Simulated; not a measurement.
Th V, configuration [Hg] 6p5 5f1 (not the ground configuration).

Method: Dirac Kohn-Sham, AM05, spin-unpolarised, spherical densities, finite nucleus; open shells fill j = l - 1/2 first; Fermi nuclear charge, rms radius 5.7848 fm; computed with a radial shooting solver on a logarithmic mesh with Libxc functionals.

Energy parts (hartree):
total: -26506.2904
kinetic: 32044.3764
electron-nucleus: -67933.8730
Hartree: 9828.7703
exchange-correlation: -445.5642

Orbitals (lengths in bohr, moments of r in powers of bohr; <r^-3> diverges for s and p1/2; r(max) is where P^2 peaks):
1s1/2: occ. 2; eigenvalue (hartree) -4028.438; <1/r> 117.7; r(max) 0.008459; <r^2> 0.0002790; small-component weight 1.21e-01
2s1/2: occ. 2; eigenvalue (hartree) -747.2643; <1/r> 29.63; r(max) 0.05024; <r^2> 0.004124; small-component weight 2.84e-02
2p1/2: occ. 2; eigenvalue (hartree) -720.8790; <1/r> 29.62; r(max) 0.03602; <r^2> 0.002851; small-component weight 2.85e-02
2p3/2: occ. 4; eigenvalue (hartree) -594.8812; <1/r> 22.21; r(max) 0.04470; <r^2> 0.004019; <r^-3> 32600; small-component weight 2.43e-02
3s1/2: occ. 2; eigenvalue (hartree) -188.0779; <1/r> 10.81; r(max) 0.1416; <r^2> 0.02667; small-component weight 9.70e-03
3p1/2: occ. 2; eigenvalue (hartree) -175.9240; <1/r> 10.73; r(max) 0.1312; <r^2> 0.02399; small-component weight 9.67e-03
3p3/2: occ. 4; eigenvalue (hartree) -147.0707; <1/r> 8.772; r(max) 0.1485; <r^2> 0.03015; <r^-3> 8005; small-component weight 8.43e-03
3d3/2: occ. 4; eigenvalue (hartree) -127.3713; <1/r> 8.677; r(max) 0.1144; <r^2> 0.02268; <r^-3> 1422; small-component weight 8.33e-03
3d5/2: occ. 6; eigenvalue (hartree) -121.4436; <1/r> 8.273; r(max) 0.1190; <r^2> 0.02433; <r^-3> 1108; small-component weight 8.01e-03
4s1/2: occ. 2; eigenvalue (hartree) -48.08121; <1/r> 4.630; r(max) 0.3157; <r^2> 0.1245; small-component weight 3.49e-03
4p1/2: occ. 2; eigenvalue (hartree) -42.61740; <1/r> 4.525; r(max) 0.3117; <r^2> 0.1244; small-component weight 3.39e-03
4p3/2: occ. 4; eigenvalue (hartree) -35.17290; <1/r> 3.848; r(max) 0.3457; <r^2> 0.1527; <r^-3> 2084; small-component weight 2.91e-03
4d3/2: occ. 4; eigenvalue (hartree) -26.34301; <1/r> 3.667; r(max) 0.3338; <r^2> 0.1531; <r^-3> 345.3; small-component weight 2.71e-03
4d5/2: occ. 6; eigenvalue (hartree) -24.96500; <1/r> 3.525; r(max) 0.3437; <r^2> 0.1623; <r^-3> 262.0; small-component weight 2.59e-03
4f5/2: occ. 6; eigenvalue (hartree) -13.37022; <1/r> 3.248; r(max) 0.2939; <r^2> 0.1589; <r^-3> 63.51; small-component weight 2.25e-03
4f7/2: occ. 8; eigenvalue (hartree) -13.01885; <1/r> 3.195; r(max) 0.2983; <r^2> 0.1635; <r^-3> 59.60; small-component weight 2.20e-03
5s1/2: occ. 2; eigenvalue (hartree) -11.46234; <1/r> 2.037; r(max) 0.6609; <r^2> 0.5454; small-component weight 1.09e-03
5p1/2: occ. 2; eigenvalue (hartree) -9.37427; <1/r> 1.926; r(max) 0.6816; <r^2> 0.5966; small-component weight 1.00e-03
5p3/2: occ. 4; eigenvalue (hartree) -7.66203; <1/r> 1.677; r(max) 0.7540; <r^2> 0.7341; <r^-3> 477.1; small-component weight 8.42e-04
5d3/2: occ. 4; eigenvalue (hartree) -4.59706; <1/r> 1.451; r(max) 0.8224; <r^2> 0.9523; <r^-3> 64.01; small-component weight 6.55e-04
5d5/2: occ. 6; eigenvalue (hartree) -4.34607; <1/r> 1.398; r(max) 0.8467; <r^2> 1.013; <r^-3> 47.91; small-component weight 6.20e-04
6s1/2: occ. 2; eigenvalue (hartree) -2.82197; <1/r> 0.8680; r(max) 1.416; <r^2> 2.601; small-component weight 2.70e-04
6p1/2: occ. 2; eigenvalue (hartree) -2.21126; <1/r> 0.7774; r(max) 1.543; <r^2> 3.182; small-component weight 2.22e-04
6p3/2: occ. 3; eigenvalue (hartree) -1.90677; <1/r> 0.6863; r(max) 1.720; <r^2> 3.930; <r^-3> 84.21; small-component weight 1.82e-04
5f5/2: occ. 1; eigenvalue (hartree) -1.27660; <1/r> 0.8833; r(max) 1.143; <r^2> 2.606; <r^-3> 4.901; small-component weight 2.66e-04
5f7/2: occ. 0; eigenvalue (hartree) -1.25097; <1/r> 0.8656; r(max) 1.164; <r^2> 2.705; <r^-3> 4.519; small-component weight 2.56e-04
6d3/2: occ. 0; eigenvalue (hartree) -1.15388; <1/r> 0.5246; r(max) 2.167; <r^2> 6.592; <r^-3> 8.506; small-component weight 1.11e-04
6d5/2: occ. 0; eigenvalue (hartree) -1.12047; <1/r> 0.5099; r(max) 2.230; <r^2> 6.953; <r^-3> 6.446; small-component weight 1.06e-04
7s1/2: occ. 0; eigenvalue (hartree) -1.05270; <1/r> 0.4072; r(max) 3.027; <r^2> 11.21; small-component weight 7.64e-05

The highest occupied level is 5f5/2 at -34.738 eV. The density falls to 0.001 e/bohr^3 at r = 3.50 bohr. The electron density at the nucleus is 5.201e+06 e/bohr^3. Summed over all electrons, <r^2> = 46.51 bohr^2, which gives a Langevin (diamagnetic) susceptibility term of -36.8 x 10^-6 cm^3/mol.

The run behind this took 0.24 s on one thread (processor not recorded).
